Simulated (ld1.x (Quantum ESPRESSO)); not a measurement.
## PBE TM dataset for europium (Eu), fully relativistic all-electron reference.

- Element: europium
- Generator: ld1.x (Quantum ESPRESSO) 7.5
- Type: norm-conserving Troullier–Martins (Kleinman–Bylander form)
- Functional: PBE
- Relativity: fully relativistic
- Frozen core: [Kr] 4d10
- Valence charge: 17
- Reference configuration: 4f7 5s2 5p6 5d0 6s1 6p0 (charge +1)
- Partial waves: 5s (bound): rc 1.40 bohr; 5p (bound): rc 1.80 bohr; 5d (bound, empty): rc 3.45 bohr; 4f (bound): rc 1.15 bohr
- Local potential: all-electron potential smoothed inside 2.00 bohr (lloc = -2)
- Core correction: Bessel-smoothed model core inside 1.00 bohr

Open shells are filled in proportion to 2j + 1 (rel_dist='average').

Occupied shells without a wave of their own: 6s. They enter only through the test configuration that unscreens the potential, and ld1.x also counts them in the model core charge.

(1) Does the generator finish with these settings?

Answers

(1) No. ld1.x (Quantum ESPRESSO) 7.5 stopped with "run_pseudo: Errors in PS-KS equation": the pseudo-atom solver did not find the valence states with the expected number of nodes, which is the usual sign of a ghost state. Before that it printed "Warning: n=2, l=0 expected 1 nodes, found 2".

The calculation behind this lasted 1.5 s of wall time on one thread (processor not recorded).
